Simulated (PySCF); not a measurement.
Isomers of C5H9F3N2, mass 154.072 u with the commonest isotopes. Method used: PBE0/pcSseg-1 in PySCF (dipole) on a GFN2-xTB geometry, gas phase. One conformer each, none proved a minimum here; rigid rotors.

Question: Order these by radius of gyration √(Σ m r²/M), smallest first.
A. `[CH2:1]=[CH:2][CH2:3][N:4]([NH2:5])[CH2:6][C:7]([F:8])([F:9])[F:10]` with C1–C2–C3–N4 -117°, C2–C3–N4–N5 -71°, C3–N4–N5–H -76° and 45°, C3–N4–C6–C7 80°
B. `[CH3:1][N:2]1[NH:3][CH2:4][CH2:5][C@@H:6]1[C:7]([F:8])([F:9])[F:10]` with C1–N2–N3–C4 94°, N2–N3–C4–C5 34°, N3–C4–C5–C6 -23°, C4–C5–C6–C7 122°
C. `[CH3:1][CH:2]([CH3:3])/[C:4](=[N:5]\[NH2:6])[C:7]([F:8])([F:9])[F:10]` with C1–C2–C4–N5 148°, C4–N5–N6–H -17° and -164°
D. `[NH2:1][N:2]([CH2:3][C:4]([F:5])([F:6])[F:7])[CH:8]1[CH2:9][CH2:10]1` with H–N1–N2–C3 156° and -85°, N1–N2–C3–C4 -160°, N1–N2–C8–C9 73°
E. `[CH3:1][CH2:2][CH2:3][NH:4]/[N:5]=[CH:6]/[C:7]([F:8])([F:9])[F:10]` with C1–C2–C3–N4 180°, C2–C3–N4–N5 -95°, C3–N4–N5–C6 169°

Answer: B (2.009 Å), C (2.062 Å), D (2.130 Å), A (2.199 Å), E (2.783 Å).

Question: Order these by rotational constant C, smallest first.
A. `[CH2:1]=[CH:2][CH2:3][N:4]([NH2:5])[CH2:6][C:7]([F:8])([F:9])[F:10]` with C1–C2–C3–N4 -117°, C2–C3–N4–N5 -71°, C3–N4–N5–H -76° and 45°, C3–N4–C6–C7 80°
B. `[NH2:1][N:2]([CH2:3][C:4]([F:5])([F:6])[F:7])[CH:8]1[CH2:9][CH2:10]1` with H–N1–N2–C3 156° and -85°, N1–N2–C3–C4 -160°, N1–N2–C8–C9 73°
C. `[CH3:1][CH2:2][CH2:3][NH:4]/[N:5]=[CH:6]/[C:7]([F:8])([F:9])[F:10]` with C1–C2–C3–N4 180°, C2–C3–N4–N5 -95°, C3–N4–N5–C6 169°
D. `[CH3:1][CH:2]([CH3:3])/[C:4](=[N:5]\[NH2:6])[C:7]([F:8])([F:9])[F:10]` with C1–C2–C4–N5 148°, C4–N5–N6–H -17° and -164°
E. `[CH3:1][N:2]1[NH:3][CH2:4][CH2:5][C@@H:6]1[C:7]([F:8])([F:9])[F:10]` with C1–N2–N3–C4 94°, N2–N3–C4–C5 34°, N3–C4–C5–C6 -23°, C4–C5–C6–C7 122°

Answer: C (445.4 MHz), A (744.9 MHz), B (787.7 MHz), D (887.5 MHz), E (929.1 MHz).

Question: Order these by rotational constant B, smallest first.
A. `[CH2:1]=[CH:2][CH2:3][N:4]([NH2:5])[CH2:6][C:7]([F:8])([F:9])[F:10]` with C1–C2–C3–N4 -117°, C2–C3–N4–N5 -71°, C3–N4–N5–H -76° and 45°, C3–N4–C6–C7 80°
B. `[CH3:1][N:2]1[NH:3][CH2:4][CH2:5][C@@H:6]1[C:7]([F:8])([F:9])[F:10]` with C1–N2–N3–C4 94°, N2–N3–C4–C5 34°, N3–C4–C5–C6 -23°, C4–C5–C6–C7 122°
C. `[NH2:1][N:2]([CH2:3][C:4]([F:5])([F:6])[F:7])[CH:8]1[CH2:9][CH2:10]1` with H–N1–N2–C3 156° and -85°, N1–N2–C3–C4 -160°, N1–N2–C8–C9 73°
D. `[CH3:1][CH2:2][CH2:3][NH:4]/[N:5]=[CH:6]/[C:7]([F:8])([F:9])[F:10]` with C1–C2–C3–N4 180°, C2–C3–N4–N5 -95°, C3–N4–N5–C6 169°
E. `[CH3:1][CH:2]([CH3:3])/[C:4](=[N:5]\[NH2:6])[C:7]([F:8])([F:9])[F:10]` with C1–C2–C4–N5 148°, C4–N5–N6–H -17° and -164°

Answer: D (457.6 MHz), A (949.5 MHz), C (972.3 MHz), B (1097 MHz), E (1244 MHz).

```csv
SMILES,point group,Ia (u·Å²),Ib (u·Å²),Ic (u·Å²),κ,μa (D),μb (D),μc (D)
CN1NCC[C@@H]1C(F)(F)F,C1,239.24,460.88,543.96,-0.72,1.81,1.17,1.64
CCCN/N=C/C(F)(F)F,C1,148.21,1104.53,1134.63,-0.99,4.34,1.84,1.64
NN(CC(F)(F)F)C1CC1,C1,235.98,519.80,641.58,-0.73,2.84,0.65,1.39
CC(C)/C(=N\N)C(F)(F)F,C1,334.51,406.23,569.43,0.14,4.30,0.19,1.13
C=CCN(N)CC(F)(F)F,C1,279.22,532.27,678.44,-0.62,3.45,0.35,0.60
```

Timing: 5 timed runs behind this (PBE0/pcSseg-1 NMR shielding; inputs of 19 atoms) took 30 s to 1.7 min of wall time each (median 72 s), on one thread of various AMD EPYC and Arm Neoverse processors (where recorded). Some hosts were shared with other jobs.
